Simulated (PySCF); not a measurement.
```xyz
12

O     -1.6179    -0.6766     1.4410
Si    -1.6927     0.3326     0.1315
Si     0.4982     1.0365    -0.2710
Si     1.9221    -0.8146    -0.3857
H     -2.4406    -1.0422     1.7692
H     -2.2232    -0.3800    -1.0683
H     -2.6098     1.4810     0.3922
H      0.5214     1.7758    -1.5659
H      0.9543     1.9639     0.8018
H      3.3033    -0.4017    -0.7571
H      1.9662    -1.5102     0.9275
H      1.4189    -1.7646    -1.4153
```

Charge 0, multiplicity 1.

Give the Mulliken and meta-Löwdin atomic charges from M06-2X/def2-TZVP // PBE0-D3(BJ)/def2-TZVP (PySCF).


```tsv
atom	Mulliken (e)	meta-Löwdin (e)
O1	-0.56	-0.77
Si2	0.30	0.68
Si3	0.00	0.10
Si4	0.04	0.25
H5	0.33	0.35
H6	-0.04	-0.12
H7	-0.04	-0.12
H8	-0.01	-0.07
H9	0.00	-0.07
H10	-0.02	-0.08
H11	-0.01	-0.07
H12	-0.01	-0.08
```
